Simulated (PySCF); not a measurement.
Point groups of optimised structures. Level of theory: PBE0/pcSseg-1 in PySCF (dipole) on a GFN2-xTB geometry, gas phase. The symmetry is that of the one conformer found, every atom within 0.08 Å of its image; none is proved a minimum here.

Point group, rotor type and polarity of `[CH:1]#[C:2][CH2:3][CH2:4][Si:5]1([F:6])[CH2:7][CH2:8][CH2:9]1` with C2–C3–C4–Si5 -63°, C3–C4–Si5–F6 -59°?

C1; asymmetric top; symmetry number 1; this conformer is chiral (no improper operation); dipole 1.71 D; A, B, C = 2083, 968.8, 813.1 MHz.

Point group, rotor type and polarity of `[O:1]=[C:2]([Cl:3])[c:4]1[cH:5][cH:6][cH:7][cH:8][cH:9]1` with O1–C2–C4–C5 180°?

Cs; asymmetric top; symmetry number 1; 2 operations, which sort the 14 atoms into 14 sets; dipole 4.05 D, in the ab plane, which is the mirror; heavy atoms equivalent by symmetry: none.

`[CH3:1][C:2](=[O:3])[c:4]1[n:5][cH:6][cH:7][p:8][c:9]1[CH3:10]` with C1–C2–C4–N5 0°, H–C1–C2–O3 0° (nearest H), H–C10–C9–P8 0° (nearest H): symmetry, top, dipole?

Cs; asymmetric top; symmetry number 1; 2 operations, which sort the 18 atoms into 16 sets; dipole 2.43 D, in the ab plane, which is the mirror; A, B, C = 1973, 1002, 670.0 MHz; heavy atoms equivalent by symmetry: none.

`[CH:1]#[C:2][C:3]1([SiH3:4])[SiH2:5][N:6]([CH3:7])[SiH2:8]1` with C2–C3–Si5–N6 122°, C3–Si5–N6–C7 179°, Si5–N6–Si8–C3 7°, C2–C3–Si8–N6 -122°, H–C7–N6–Si5 -34° (nearest H): symmetry, top, dipole?

Cs; asymmetric top; symmetry number 1; 2 operations, which sort the 19 atoms into 14 sets; dipole 1.60 D, in the ab plane, which is the mirror; A, B, C = 1737, 885.2, 827.8 MHz; heavy atoms equivalent by symmetry: Si5/Si8.

What symmetry has `[N:1]#[C:2][C@@H:3]1[SiH2:4][CH2:5][Si@@H:6]1[CH2:7][SiH3:8]` with C5–Si6–C7–Si8 -35°, C2–C3–Si4–C5 -129°, C3–Si4–C5–Si6 9°, Si4–C5–Si6–C7 106°, C2–C3–Si6–C5 129°?

C1; asymmetric top; symmetry number 1; this conformer is chiral (no improper operation); dipole 4.49 D.

Timing: 5 timed runs behind this (PBE0/pcSseg-1 NMR shielding; inputs of 14 to 20 atoms) took 32 s to 2.9 min of wall time each (median 2 min), on one thread of Arm Neoverse V1 or Intel Xeon at 2.5 GHz (where recorded). Some hosts were shared with other jobs, which can slow a run.
